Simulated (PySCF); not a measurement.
Isomers of C4H9F3Si2, from PBE0-D3(BJ)/def2-SVP geometry optimisation, gas phase (PySCF). One conformer each, no zero-point energy, no frequencies.

Question: Which is lower in electronic energy at this level?
A. `[CH2:1]=[CH:2][SiH2:3][CH2:4][SiH2:5][C:6]([F:7])([F:8])[F:9]` with C1–C2–Si3–C4 -117°, C2–Si3–C4–Si5 -166°, Si3–C4–Si5–C6 -54°: A = 2395, B = 510.8, C = 474.0 MHz, dipole 2.96 D
B. `[CH3:1][SiH2:2]/[CH:3]=[C:4](\[SiH3:5])[C:6]([F:7])([F:8])[F:9]` with C1–Si2–C3–C4 95°: A = 1730, B = 650.7, C = 558.3 MHz, dipole 2.43 D

Answer: B. That is `C[SiH2]/C=C(\[SiH3])C(F)(F)F`, 3.1 kcal/mol below the other.

| SMILES | mapped SMILES | E (Eh) | relative (kcal/mol) | relative (kJ/mol) | dipole (D) |
| --- | --- | --- | --- | --- | --- |
| C[SiH2]/C=C(\[SiH3])C(F)(F)F | [CH3:1][SiH2:2]/[CH:3]=[C:4](\[SiH3:5])[C:6]([F:7])([F:8])[F:9] | -1035.12152 | 0.0 | 0.0 | 2.43 |
| C=C[SiH2]C[SiH2]C(F)(F)F | [CH2:1]=[CH:2][SiH2:3][CH2:4][SiH2:5][C:6]([F:7])([F:8])[F:9] | -1035.11659 | 3.1 | 13.0 | 2.96 |

Of two timed runs behind this (PBE0-D3(BJ)/def2-SVP geometry optimisation; inputs of 18 atoms), the shorter took 2.4 min of wall time and the longer 5.7 min, on one thread of Arm Neoverse V2 or Intel Xeon at 2.5 GHz. The hosts were shared, so the times are rough.
